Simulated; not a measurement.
`[SiH3][SiH]1[CH2][AlH]1` + `C=C1CC1(F)[SiH3]` → `[SiH3][SiH2][SiH]1[CH2][AlH]1` + `C=C1CC1F`  (formal exchange of groups at the Si–H bond)

Calculated with an electronic-structure code (gas phase, PBE0-D4/def2-TZVP geometries, no zero-point term in ΔE). CBS: MP2 limit from def2 TZ/QZ plus the TZ coupled-cluster correction, frozen cores. Functionals use def2-TZVPP. B3LYP here is the variant with VWN-RPA as its local correlation; programs differ in this. One conformer a species, not always the lowest.

```csv
level,ΔE (kcal/mol),difference from CCSD(T)/CBS
PBE-D4,-5.8,-2.6
r2SCAN-D4,-4.3,-1.1
PBE0-D4,-5.8,-2.6
B3LYP-D4,-3.2,0.0
ωB97X-V,-3.4,-0.2
ωB97M-V,-2.3,0.9
B2PLYP,-3.0,0.2
PBE,-6.1,-2.9
r2SCAN,-4.4,-1.2
PBE0,-6.0,-2.8
B3LYP,-3.7,-0.5
HF/def2-TZVPP,-2.7,0.5
MP2/def2-TZVPP,-2.1,1.1
SCS-MP2/def2-TZVPP,-1.8,1.4
CCSD/def2-TZVPP,-3.4,-0.2
CCSD(T)/def2-TZVPP,-3.4,-0.2
HF/def2-QZVPP,-2.5,0.7
MP2/def2-QZVPP,-2.0,1.2
SCS-MP2/def2-QZVPP,-1.7,1.5
HF/CBS(def2),-2.5,0.7
MP2/CBS(def2),-1.9,1.3
CCSD/CBS(def2),-3.2,0.0
CCSD(T)/CBS,-3.2,0
```

Largest T1 diagnostic among the species: 0.014.

CCSD(T)/CBS has its own doubt, a few kJ/mol and more with outer-core shells, so smaller differences from it don't rank the levels.

Wall-clock times of runs on species here (10 to 14 atoms): PBE-D4/def2-TZVPP single point (4 runs), 3 to 4.1 s each; CCSD(T)/def2-TZVPP single point (4 runs), 2 to 14 min each. They ran on 2 to 4 threads of various AMD EPYC, Arm Neoverse and Intel Xeon processors. The hosts were shared, so the times are rough. The program was a development build.
